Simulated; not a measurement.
The numbers below are computed, except where a source is named.
Task: All-electron atom: Am60+ in [Ar] 3d10 4s2 4p5. Level of theory: Dirac Kohn-Sham, BLYP, spin-unpolarised, spherical densities, finite nucleus; open shells fill j = l - 1/2 first; Fermi nuclear charge, rms radius 5.9048 fm (a radial shooting solver on a logarithmic mesh with Libxc functionals). Some entries of the table are withheld. Estimate them.

| orbital | occ. | eigenvalue (hartree) | <r^2> (bohr^2) |
|---|---|---|---|
| 1s1/2 | 2 | -4727.790 | 0.0002391 |
| 2s1/2 | 2 | -999.2044 | 0.003493 |
| 2p1/2 | 2 | -970.5670 | (1) |
| 2p3/2 | 4 | -804.9881 | (2) |
| 3s1/2 | 2 | -346.0200 | 0.02200 |
| 3p1/2 | 2 | -333.1952 | 0.01961 |
| 3p3/2 | 4 | -293.3180 | 0.02518 |
| 3d3/2 | 4 | (3) | 0.01866 |
| 3d5/2 | 6 | (4) | 0.02011 |
| 4s1/2 | 2 | (5) | 0.08598 |
| 4p1/2 | 2 | -160.7224 | (6) |
| 4p3/2 | 3 | -147.0889 | (7) |

Result: 
(1) 2p1/2 <r^2> (bohr^2): 0.002385
(2) 2p3/2 <r^2> (bohr^2): 0.003537
(3) 3d3/2 eigenvalue (hartree): -273.5662
(4) 3d5/2 eigenvalue (hartree): -265.5036
(5) 4s1/2 eigenvalue (hartree): -166.4535
(6) 4p1/2 <r^2> (bohr^2): 0.08327
(7) 4p3/2 <r^2> (bohr^2): 0.09956

Run time: the calculation behind this took 0.09 s on one thread (processor not recorded).
